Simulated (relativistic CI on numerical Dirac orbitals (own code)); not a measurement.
Radial parameters of Ac23+

Method of calculation: Dirac-Coulomb-Breit CI, separate exchange-only KLI orbitals for each configuration, QED by a radiative potential, unscaled Slater integrals (own radial code, finite nucleus).

Slater integrals F^k, G^k are unscaled and averaged over j, outside the closed core [Kr] 4d10; ζ comes from projecting the Hamiltonian with its Breit term on Σ l·s of the shell.

- 4f¹⁴5s²5p⁴: F^2(5p,5p) = 145170, ζ(5p) = 283820 cm⁻¹; <r>(5p) = 0.7285, <r^2>(5p) = 0.593 (bohr units).
- 4f¹⁴5s5p⁵: G^1(5s,5p) = 186920, ζ(5p) = 282850 cm⁻¹; <r>(5s) = 0.6717, <r^2>(5s) = 0.5024, <r>(5p) = 0.7283, <r^2>(5p) = 0.5928 (bohr units).
- 4f¹⁴5s²5p³5d: F^2(5p,5p) = 145220, ζ(5p) = 284660, F^2(5p,5d) = 135580, G^1(5p,5d) = 168570, G^3(5p,5d) = 107760, ζ(5d) = 30057 cm⁻¹; <r>(5p) = 0.728, <r^2>(5p) = 0.5923, <r>(5d) = 0.8012, <r^2>(5d) = 0.7201 (bohr units).

Averages of the first 10 configurations, taken without configuration mixing, which lowers the lowest level and can move excited configurations by several eV; other configurations of the list can lie among them:

| Configuration | Parity | States | Average energy above the lowest level (eV) |
| --- | --- | --- | --- |
| 4f¹⁴5s²5p⁴ | even | 15 | 37.2 |
| 4f¹⁴5s5p⁵ | odd | 12 | 138.0 |
| 4f¹⁴5s²5p³5d | odd | 200 | 155.5 |
| 4f¹⁴5p⁶ | even | 1 | 245.3 |
| 4f¹⁴5s5p⁴5d | even | 300 | 253.7 |
| 4f¹⁴5s²5p³5f | even | 280 | 275.3 |
| 4f¹³5s²5p⁵ | even | 84 | 217.0 |
| 4f¹⁴5s5p⁴5f | odd | 420 | 374.0 |
| 4f¹⁴5s²5p³5g | odd | 360 | 374.2 |
| 4f¹⁴5p⁵5d | odd | 60 | 358.3 |

Cost: the calculation behind this needed 1.3 s of wall time on one thread of Intel Xeon Platinum 8375C (Ice Lake). The host was shared, so the time is rough.
